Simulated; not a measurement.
Species: the molybdenum ion Mo15+. Configuration: [Ne] 3s2 3p4 3d9 4d2 (not the ground configuration).

All-electron calculation, scalar-relativistic Kohn-Sham, PBE, spin-polarised, spherical densities, point nucleus; open shells are filled with parallel spins first (spin-orbit coupling, left out, can overturn this in heavy ions). Program: a radial shooting solver on a logarithmic mesh with Libxc functionals.

Energy parts (hartree):
total: -3925.64881
kinetic: 4050.86975
electron-nucleus: -9050.29366
Hartree: 1182.68510
exchange-correlation: -108.91000

Orbitals (lengths in bohr, moments of r in powers of bohr; r(90%) holds 90 % of the orbital's charge):
orbital  occ.  eigenvalue (hartree)  r(90%)
1s up       1             -745.1829  0.0630
1s down     1             -745.0900  0.0630
2s up       1             -118.7751   0.237
2s down     1             -118.6227   0.237
2p up       3             -107.9864   0.217
2p down     3             -107.8218   0.217
3s up       1             -31.98540   0.609
3s down     1             -31.66265   0.610
3p up       3             -28.41530   0.618
3p down     1             -28.08850   0.619
3d up       5             -22.71799   0.606
3d down     4             -22.40079   0.607
4s up       0             -13.44336    1.27
4s down     0             -13.16587    1.27
4p up       0             -12.19827    1.32
4p down     0             -11.91825    1.32
4d up       2             -10.27467    1.41
4d down     0              -9.99886    1.41
4f up       0              -8.39548    1.45
4f down     0              -8.12166    1.45
5d up       0              -5.99169    2.44

The highest occupied level is 4d up at -279.59 eV. The configuration is held as typed, so some empty levels lie below it. The density falls to 0.001 e/bohr^3 at r = 2.01 bohr. Spin moment in Bohr magnetons: 5.

Cost: the calculation behind this took 0.17 s of wall time on one thread (processor not recorded).
